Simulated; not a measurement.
The numbers below are computed, except where a source is named.
Exchange energies: the exact (Fock) value of the Kohn-Sham orbitals and density-functional approximations, as 100 (|E| - |E exact|)/|E exact|, negative where the magnitude is too small. Species: Ga3+ [Ar] 3d10; Xe [Xe]; No+ [Rn] 5f14 7s1. Level of theory: non-relativistic Kohn-Sham, exchange-only B88, spin-polarised, spherical densities, point nucleus (a radial shooting solver on a logarithmic mesh with Libxc functionals). Every spin shell is full or empty, so the densities are truly spherical. Functionals are evaluated on that one density, not self-consistently.

functional           Ga3+        Xe       No+
exact (hartree)  -72.7405  -178.992  -511.572
LDA                 -5.78     -4.72     -3.36
PW91                +0.16     -0.02     +0.08
PW86                +0.26     -0.24     -0.43
WC                  -0.91     -0.85     -0.52
EV93                +0.34     -0.38     -0.53
TPSS                +0.12     -0.33     -0.45
SCAN                +0.33     +0.14     +0.02
TASK                -2.44     -2.21     -1.62
MVS                 +0.12     +0.05     +0.05

Timing: 3 timed runs behind this needed 0.24 to 0.5 s of wall time each, on one thread (processor not recorded).
